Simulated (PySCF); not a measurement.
CH7FN2Si. Atoms are numbered in the order given.

```xyz
12

C      2.1856     0.0239     0.9562
N      1.0555    -0.5190     0.2296
Si    -0.4971     0.1770     0.0842
N     -1.5918    -1.0834    -0.3021
F     -0.7035     1.2330    -1.1464
H      1.8354     0.7947     1.6608
H      2.7003    -0.7496     1.5537
H      2.9396     0.5000     0.3011
H      1.2925    -1.2679    -0.4162
H     -0.6979     0.9999     1.3090
H     -2.4590    -0.8752    -0.7860
H     -1.6803    -1.9041     0.2867
```

Geometry: r2SCAN-D4/def2-SVP. The structure was generated by enumeration; whether it is a known compound was not checked. Other conformers were not sampled.

Computed with HF/def2-TZVP (PySCF).

ESP charges are fitted to the potential on shells at 1.4 to 2.0 van der Waals radii. Atomic charges (e):

```json
[
 {"atom": "C1", "IAO": "-0.21", "ESP fit": "-0.28", "Löwdin": "-0.32", "meta-Löwdin": "-0.14"},
 {"atom": "N2", "IAO": "-0.76", "ESP fit": "-0.52", "Löwdin": "-0.13", "meta-Löwdin": "-0.65"},
 {"atom": "Si3", "IAO": "1.58", "ESP fit": "0.91", "Löwdin": "0.07", "meta-Löwdin": "1.38"},
 {"atom": "N4", "IAO": "-0.91", "ESP fit": "-1.13", "Löwdin": "-0.27", "meta-Löwdin": "-0.79"},
 {"atom": "F5", "IAO": "-0.61", "ESP fit": "-0.35", "Löwdin": "-0.09", "meta-Löwdin": "-0.58"},
 {"atom": "H6", "IAO": "0.12", "ESP fit": "0.13", "Löwdin": "0.11", "meta-Löwdin": "0.10"},
 {"atom": "H7", "IAO": "0.12", "ESP fit": "0.10", "Löwdin": "0.10", "meta-Löwdin": "0.09"},
 {"atom": "H8", "IAO": "0.11", "ESP fit": "0.11", "Löwdin": "0.10", "meta-Löwdin": "0.08"},
 {"atom": "H9", "IAO": "0.26", "ESP fit": "0.33", "Löwdin": "0.17", "meta-Löwdin": "0.23"},
 {"atom": "H10", "IAO": "-0.24", "ESP fit": "-0.14", "Löwdin": "-0.06", "meta-Löwdin": "-0.19"},
 {"atom": "H11", "IAO": "0.27", "ESP fit": "0.44", "Löwdin": "0.16", "meta-Löwdin": "0.24"},
 {"atom": "H12", "IAO": "0.27", "ESP fit": "0.40", "Löwdin": "0.16", "meta-Löwdin": "0.24"}
]
```

**Question.** Give the Mayer and Wiberg (Löwdin basis) orders of the bonds. (An estimate is asked for; the answer gives what the named calculation found.)

**Answer.** 
| bond | Mayer | Wiberg |
|---|---|---|
| C1–N2 | 0.92 | 1.41 |
| N2–Si3 | 1.15 | 1.43 |
| Si3–N4 | 1.09 | 1.50 |
| Si3–F5 | 0.92 | 1.56 |
| C1–H6 | 0.98 | 0.92 |
| C1–H7 | 0.99 | 0.94 |
| C1–H8 | 0.99 | 0.94 |
| N2–H9 | 0.91 | 0.89 |
| Si3–H10 | 0.97 | 0.91 |
| N4–H11 | 0.92 | 0.96 |
| N4–H12 | 0.92 | 0.96 |
